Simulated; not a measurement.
Si2C4⁺. Total charge 1; doublet. Geometry PBE-D4/def2-SVP; atoms count from 1.

```xyz
6

Si   -0.1271    3.5759   -1.0256
Si    0.1350   -3.5746    1.0293
C    -0.0690    1.8598   -0.5344
C     0.0662   -1.8603    0.5331
C    -0.0256    0.6378   -0.1842
C     0.0206   -0.6386    0.1819
```

The structure comes from a short search, and lower isomers may exist.

(1) Estimate the Mulliken populations from the PBE0/def2-TZVP orbitals of the program.

(2) Where does the spin sit?

(3) And the Mayer bond orders between heavy atoms (over 0.3)?

Answers

(1) 
| atom | charge (e) | spin (α − β) |
| --- | --- | --- |
| Si1 | 0.59 | 0.36 |
| Si2 | 0.59 | 0.36 |
| C3 | 0.00 | 0.05 |
| C4 | 0.00 | 0.05 |
| C5 | -0.09 | 0.09 |
| C6 | -0.09 | 0.09 |
Mulliken values depend strongly on the basis.

(2) Summed by element: Si 0.73, C 0.27, of 1 unpaired in all. Largest on single atoms: Si1 0.36, Si2 0.36, C5 0.09.

(3) Si1–C3 1.27 (1.79 Å); Si2–C4 1.27 (1.79 Å); C3–C5 2.22 (1.27 Å); C4–C6 2.22 (1.27 Å); C5–C6 1.68 (1.33 Å).
